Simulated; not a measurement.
Someone proposes this structure and relaxes it. SiCH2, start arrangement: two intended bridges, folded.

```xyz
4

Si    -0.2249    -0.2948    -0.9350
C     -0.2249    -0.2948     0.9350
H      0.9907    -0.2948     0.0000
H     -0.5409     0.8844     0.0000
```
Charge 0, spin multiplicity 1.

Calculation: frozen-core CCSD(T)/def2-TZVP, restricted.

After 11 energy evaluations the energy has fallen by 74.9 kcal/mol and the atoms rearrange to a network that is planar, 3 bonds (1 C with 3 neighbours, 1 Si with 1 neighbour), SMILES C=[Si]. Against the start: No longer counted as bonds: Si1–H3 (1.53 → 2.49 Å), Si1–H4 (1.54 → 2.49 Å). Newly counted as bonds: C2–H3 (1.53 → 1.09 Å), C2–H4 (1.54 → 1.09 Å). The end point (C2v): minimum.

Final geometry:
Bonds (Å): Si1–C2 1.720, C2–H3 1.092, C2–H4 1.092; angles (°): Si1–C2–H3 123.3, Si1–C2–H4 123.3, H3–C2–H4 113.4.

The log notes that the restricted HF determinant, a minimum among restricted ones, is lowered by spin polarisation, as is common in HF with low-lying triplets, stretched bonds or diradicals. The multiplicity was held at 1; other spin states were not compared, and one may lie lower. Bonds are judged by distance (1.2 times the sum of covalent radii, 1.32 for bridging hydrogen, 1.5 where pieces are held stiffly; atoms across a flat four-ring of two O, N, S or halogen bridges, and doubly bridged s-block atoms, are not joined).
